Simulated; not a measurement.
One start relaxed at several levels (unnamed code in def2-TZVP with def2 ECPs; correlated levels with the program's default frozen cores; the program runs unrestricted): [HTe]+, multiplicity 3.

```xyz
2

Te     0.0762    -0.0496    -0.8346
H     -0.0762     0.0496     0.8346
```
Charge +1, spin multiplicity 3.

CCSD(T) started from a stationary point reached with PBE0/def2-TZVP with def2 ECPs. Bonds are judged by distance (1.2 times the sum of covalent radii, 1.32 for bridging hydrogen, 1.5 where pieces are held stiffly; atoms across a flat four-ring of two O, N, S or halogen bridges, and doubly bridged s-block atoms, are not joined).

The multiplicity alone is fixed; the levels may sit in different spatial states.

```csv
level,first stationary point,lowering from it (kcal/mol),final structure,point group,Te–H bonds (Å),lowest mode (cm⁻¹),"rough cost (core-s, shared machine)"
PBE,minimum,0.0,same bonds,C∞v,1.687,2037,8
r2SCAN,minimum,0.0,same bonds,C∞v,1.671,2104,10
B3LYP (VWN5),minimum,0.0,same bonds,C∞v,1.676,2089,9
PBE0,minimum,0.0,same bonds,C∞v,1.670,2122,8
CCSD(T),minimum,0.0,same bonds,C∞v,1.668,2104,100 (from a pre-relaxed start)
```

No other multiplicity that converged ends lower. Spin–orbit coupling is left out, which matters for heavy atoms.
PBE, B3LYP (VWN5): At the end point <S²> = 2.00.
r2SCAN, PBE0: At the end point <S²> = 2.01.
CCSD(T): At the end point <S²> of the reference = 2.02.
CCSD(T): Frozen orbitals beyond the core potentials: 4.
